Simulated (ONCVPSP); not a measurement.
PBE ONCV dataset for nitrogen, non-relativistic all-electron reference.

Input for ONCVPSP 4.0.1:

```
# ATOM AND REFERENCE CONFIGURATION
# atsym  z   nc   nv     iexc    psfile
  N 7.00    1    2        4      upf
#
#   n    l    f
    1    0    2.00
    2    0    2.00
    2    1    1.50
#
# PSEUDOPOTENTIAL AND OPTIMIZATION
# lmax
    1
#
#   l,   rc,      ep,       ncon, nbas, qcut
    0    1.10    0.00    3    7    5.40
    1    1.25    0.00    4    7    9.90
#
# LOCAL POTENTIAL
# lloc, lpopt,  rc(5),   dvloc0
    4    5    1.00    0.00
#
# VANDERBILT-KLEINMAN-BYLANDER PROJECTORs
# l, nproj, debl
    0    2    3.40
    1    2    2.50
#
# MODEL CORE CHARGE
# icmod, fcfact, rcfact
    0    0.00    0.00
#
# LOG DERIVATIVE ANALYSIS
# epsh1, epsh2, depsh
   -3.00    5.00    0.02
#
# OUTPUT GRID
# rlmax, drl
    6.00    0.01
#
# TEST CONFIGURATIONS
# ncnf
    4
# nvcnf
#   n    l    f
    2
    2    0    2.00
    2    1    3.00
#
    2
    2    0    2.00
    2    1    2.00
#
    2
    2    0    2.00
    2    1    1.00
#
    2
    2    0    1.00
    2    1    3.00
#
```

Command:

```bash
oncvpspnr.x < N.dat > N.out
```

Output (shortened: citation, most of the input echo, consistency checks and plot data are left out):

```
ONCVPSP  (Optimized Norm-Conservinng Vanderbilt PSeudopotential)
scalar-relativistic version 4.0.1

#   n    l    f        energy (Ha)
    1    0    2.00    -1.5137369E+01
    2    0    2.00    -1.4871647E+00
    2    1    1.50    -1.0560261E+00

Reference configufation results
  iterations    22
  all-electron total energy (Ha)   -5.34683417D+01

Begin loop to  construct optimized pseudo wave functions
and semi-local pseudopoentials for all angular momenta

   Wellstate for l =  0  n =  4
     eigenvalue =   1.9128
     asymptotic potential =   2.4128
     half-point radius =  2.6691

Calculating optimized projector #   1

 for l=   0

    Fraction of norm inside rc  0.474471
    Optimizing pswf for qcut=   5.39 a_B^-1,  ecut=  14.53 Ha
    Residual kinetic energy error=  4.48D-03 Ha

    Energy error per electron        Cutoff
         Ha          eV             Ha
         0.01000     0.27211       11.31
         0.00100     0.02721       58.24
         0.00010     0.00272      125.92

Calculating optimized projector #   2

 for l=   0

    Fraction of norm inside rc  0.055780
    Optimizing pswf for qcut=   5.39 a_B^-1,  ecut=  14.53 Ha
    Residual kinetic energy error=  4.09D-03 Ha

    Energy error per electron        Cutoff
         Ha          eV             Ha
         0.01000     0.27211       11.18
         0.00100     0.02721       19.73
         0.00010     0.00272       66.62
         0.00001     0.00027      123.50

   Wellstate for l =  1  n =  4
     eigenvalue =   1.4440
     asymptotic potential =   1.9440
     half-point radius =  3.1423

Calculating optimized projector #   1

 for l=   1

    Fraction of norm inside rc  0.604235
    Optimizing pswf for qcut=   9.91 a_B^-1,  ecut=  49.09 Ha
    Residual kinetic energy error=  9.05D-06 Ha

    Energy error per electron        Cutoff
         Ha          eV             Ha
         0.01000     0.27211       26.63
         0.00100     0.02721       35.63
         0.00010     0.00272       42.48
         0.00001     0.00027       49.16

Calculating optimized projector #   2

 for l=   1

    Fraction of norm inside rc  0.070083
    Optimizing pswf for qcut=   9.91 a_B^-1,  ecut=  49.09 Ha
    Residual kinetic energy error=  2.36D-05 Ha

    Energy error per electron        Cutoff
         Ha          eV             Ha
         0.01000     0.27211       25.57
         0.00100     0.02721       36.24
         0.00010     0.00272       44.41
         0.00001     0.00027       59.64

Construct Vanderbilt / Kleinmman-Bylander projectors

B matrix Hermiticity error, ll=   0
   1   2    6.1039E-08

  Orthonormal projector coefficients  8.5110E+00  2.7518E+00

B matrix Hermiticity error, ll=   1
   1   2    2.5910E-09

  Orthonormal projector coefficients -4.3303E+00 -9.6212E-01

Pseudoatom total energy   -8.710161

Diagnostic tests using Vanderbilt-Kleinman-Bylander pseudopotentials
  1 or more projectors used as specified by nproj input data

   l    rcore       rmatch      e in        delta e   norm test  slope test

   0   1.1035545   1.1370608  -1.4871647   0.0001520   1.0000305   1.0005016
   0   1.1035545   1.1370608   1.9128353   0.0000363   1.0000410   1.0000410

   1   1.2512710   1.2892623  -1.0560261   0.0000000   1.0000000   1.0000000
   1   1.2512710   1.2892623   1.4439739   0.0000000   1.0000000   1.0000000

 Testing for bound ghosts
   n   l    E NL Schr. Eq   E Basis Diag.   E Cutoff

   1   0       -1.487013       -1.477901    153.58

   2   1       -1.056026       -1.050373    141.55

 Testing for highly-localized positive-energy ghosts
       l    <radius>/rc     E Basis Diag.   E Cutoff

Test configuration 0

   n   l     f        eae           eps        diff
   1   0  2.0000  -15.13736895
   2   0  2.0000   -1.48716466   -1.48701264    1.52D-04
   2   1  1.5000   -1.05602606   -1.05602606    0.00D+00

    Total energies and differences
      AE_ref= -5.34683417D+01  AE_tst= -5.34683417D+01  dif=  0.00D+00
      PS_ref= -8.71016070D+00  PS_tst= -8.71016070D+00  dif=  2.13D-14
      PSP excitation error= -2.13D-14

Test configuration 1

   n   l     f        eae           eps        diff
   1   0  2.0000  -14.12923920
   2   0  2.0000   -0.68198129   -0.67993630    2.04D-03
   2   1  3.0000   -0.26072515   -0.26168259   -9.57D-04

    Total energies and differences
      AE_ref= -5.34683417D+01  AE_tst= -5.44209729D+01  dif= -9.53D-01
      PS_ref= -8.71016070D+00  PS_tst= -9.66435105D+00  dif= -9.54D-01
      PSP excitation error=  1.56D-03

Test configuration 2

   n   l     f        eae           eps        diff
   1   0  2.0000  -14.75249381
   2   0  2.0000   -1.19191688   -1.19128592    6.31D-04
   2   1  2.0000   -0.76046786   -0.76160903   -1.14D-03

    Total energies and differences
      AE_ref= -5.34683417D+01  AE_tst= -5.39212953D+01  dif= -4.53D-01
      PS_ref= -8.71016070D+00  PS_tst= -9.16345297D+00  dif= -4.53D-01
      PSP excitation error=  3.39D-04

Test configuration 3

   n   l     f        eae           eps        diff
   1   0  2.0000  -15.56777800
   2   0  2.0000   -1.80531178   -1.80506178    2.50D-04
   2   1  1.0000   -1.37863810   -1.37579603    2.84D-03

    Total energies and differences
      AE_ref= -5.34683417D+01  AE_tst= -5.28607623D+01  dif=  6.08D-01
      PS_ref= -8.71016070D+00  PS_tst= -8.10320125D+00  dif=  6.07D-01
      PSP excitation error=  6.20D-04

Test configuration 4

   n   l     f        eae           eps        diff
   1   0  2.0000  -14.75900396
   2   0  1.0000   -1.19591573   -1.19452869    1.39D-03
   2   1  3.0000   -0.76395778   -0.76679465   -2.84D-03

    Total energies and differences
      AE_ref= -5.34683417D+01  AE_tst= -5.34895860D+01  dif= -2.12D-02
      PS_ref= -8.71016070D+00  PS_tst= -8.73481204D+00  dif= -2.47D-02
      PSP excitation error=  3.41D-03
```

oncvpspnr.x prints “scalar-relativistic version” in its banner although the run is non-relativistic.

The run took about 2.4 s on one core of a shared server CPU.
